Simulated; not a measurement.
Values are calculated unless marked as measured or tabulated.
Sm4+, configuration [Xe] 4f4.

Code: a radial shooting solver on a logarithmic mesh with Libxc functionals. Model: Dirac Kohn-Sham, LDA (Slater exchange, Perdew-Wang correlation), spin-unpolarised, spherical densities, point nucleus; open shells are shared between the two j in proportion to 2j + 1.

Energy parts (Ry):
total: -20848.4021
kinetic: 22604.5783
electron-nucleus: -50882.9990
Hartree: 7884.4654
exchange-correlation: -454.4468

Orbitals (lengths in bohr, moments of r in powers of bohr; r(max) is where P^2 peaks; r(90%) holds 90 % of the orbital's charge):
| orbital | occ. | eigenvalue (Ry) | <r^2> | r(max) | r(90%) | <r^4> | small-component weight |
|---|---|---|---|---|---|---|---|
| 1s1/2 | 2 | -3427.987 | 0.0007057 | 0.01450 | 0.0411 | 1.320e-06 | 5.31e-02 |
| 2s1/2 | 2 | -563.2430 | 0.01106 | 0.08238 | 0.150 | 0.0002119 | 1.17e-02 |
| 2p1/2 | 2 | -534.2509 | 0.008056 | 0.06238 | 0.133 | 0.0001317 | 1.17e-02 |
| 2p3/2 | 4 | -490.0030 | 0.009298 | 0.06802 | 0.142 | 0.0001698 | 1.09e-02 |
| 3s1/2 | 2 | -126.5230 | 0.07436 | 0.2341 | 0.374 | 0.008368 | 3.65e-03 |
| 3p1/2 | 2 | -114.0265 | 0.06948 | 0.2211 | 0.367 | 0.007656 | 3.59e-03 |
| 3p3/2 | 4 | -105.0740 | 0.07670 | 0.2331 | 0.385 | 0.009265 | 3.37e-03 |
| 3d3/2 | 4 | -83.32698 | 0.06167 | 0.1857 | 0.358 | 0.006816 | 3.25e-03 |
| 3d5/2 | 6 | -81.38171 | 0.06369 | 0.1891 | 0.363 | 0.007231 | 3.19e-03 |
| 4s1/2 | 2 | -28.21396 | 0.3765 | 0.5391 | 0.830 | 0.2060 | 1.16e-03 |
| 4p1/2 | 2 | -23.41419 | 0.3971 | 0.5445 | 0.859 | 0.2355 | 1.09e-03 |
| 4p3/2 | 4 | -21.41377 | 0.4362 | 0.5701 | 0.901 | 0.2840 | 1.01e-03 |
| 4d3/2 | 4 | -13.48821 | 0.5015 | 0.5803 | 0.987 | 0.4064 | 8.58e-04 |
| 4d5/2 | 6 | -13.12676 | 0.5166 | 0.5886 | 1.00 | 0.4312 | 8.37e-04 |
| 4f5/2 | 1.71429 | -3.86247 | 0.8868 | 0.5916 | 1.40 | 1.785 | 5.14e-04 |
| 4f7/2 | 2.28571 | -3.81383 | 0.9033 | 0.5960 | 1.41 | 1.854 | 5.07e-04 |
| 5s1/2 | 2 | -6.41294 | 2.017 | 1.227 | 1.92 | 5.865 | 2.75e-04 |
| 5p1/2 | 2 | -5.01142 | 2.437 | 1.323 | 2.12 | 8.750 | 2.29e-04 |
| 5p3/2 | 4 | -4.68705 | 2.681 | 1.390 | 2.23 | 10.56 | 2.10e-04 |

The highest occupied level is 4f7/2 at -51.890 eV. Summed over all electrons, <r^2> = 32.91 bohr^2, which gives a Langevin (diamagnetic) susceptibility term of -26.1 x 10^-6 cm^3/mol.

Run time: the run behind this took 0.2 s of wall time on one thread (processor not recorded).
